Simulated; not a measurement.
The mendelevium ion Md65+, 36 electrons, occupied as [Kr].

All-electron calculation, Dirac Kohn-Sham, LB94 model potential, spin-unpolarised, spherical densities, finite nucleus; Fermi nuclear charge, rms radius 5.89 fm (estimated from 0.836 A^(1/3) + 0.57 fm). Program: a radial shooting solver on a logarithmic mesh with Libxc functionals.

Energy parts (hartree):
| part | energy |
|---|---|
| kinetic | 42819.0309 |
| electron-nucleus | -79880.0669 |
| Hartree | 5295.9340 |
(The LB94 potential has no energy functional, so no total or exchange-correlation energy is given.)

Orbitals (lengths in bohr, moments of r in powers of bohr; <r^-3> diverges for s and p1/2; r(90%) holds 90 % of the orbital's charge):
| orbital | occ. | eigenvalue (hartree) | <r^4> | <r^-3> | <r> | r(90%) |
|---|---|---|---|---|---|---|
| 1s1/2 | 2 | -5522.670 | 1.167e-07 | - | 0.01180 | 0.0221 |
| 2s1/2 | 2 | -1191.283 | 0.00001491 | - | 0.04852 | 0.0774 |
| 2p1/2 | 2 | -1160.213 | 8.194e-06 | - | 0.03863 | 0.0663 |
| 2p3/2 | 4 | -931.8647 | 0.00001848 | 50290 | 0.05013 | 0.0816 |
| 3s1/2 | 2 | -414.2859 | 0.0005012 | - | 0.1256 | 0.186 |
| 3p1/2 | 2 | -400.0258 | 0.0004125 | - | 0.1170 | 0.178 |
| 3p3/2 | 4 | -344.4571 | 0.0007212 | 13510 | 0.1364 | 0.204 |
| 3d3/2 | 4 | -322.5616 | 0.0004362 | 2436 | 0.1167 | 0.181 |
| 3d5/2 | 6 | -311.7989 | 0.0005075 | 1766 | 0.1223 | 0.188 |
| 4s1/2 | 2 | -199.2091 | 0.007141 | - | 0.2515 | 0.358 |
| 4p1/2 | 2 | -192.8220 | 0.006746 | - | 0.2457 | 0.354 |
| 4p3/2 | 4 | -173.7060 | 0.01022 | 4860 | 0.2741 | 0.392 |

The highest occupied level is 4p3/2 at -4726.8 eV. Summed over all electrons, <r^2> = 0.9670 bohr^2, which gives a Langevin (diamagnetic) susceptibility term of -0.766 x 10^-6 cm^3/mol. For comparison, the ionisation energy in NIST's Atomic Spectra Database is 4720 eV (theoretical). In exact Kohn-Sham theory the highest level is minus the ionisation energy, but local and semilocal functionals leave it too shallow, through self-interaction and a potential that decays too fast; potentials with the right tail come closer. The density falls to 0.001 e/bohr^3 at r = 0.72 bohr. The electron density at the nucleus is 1.331e+07 e/bohr^3.

Time and hardware: the calculation behind this took 0.09 s of wall time on one thread (processor not recorded).
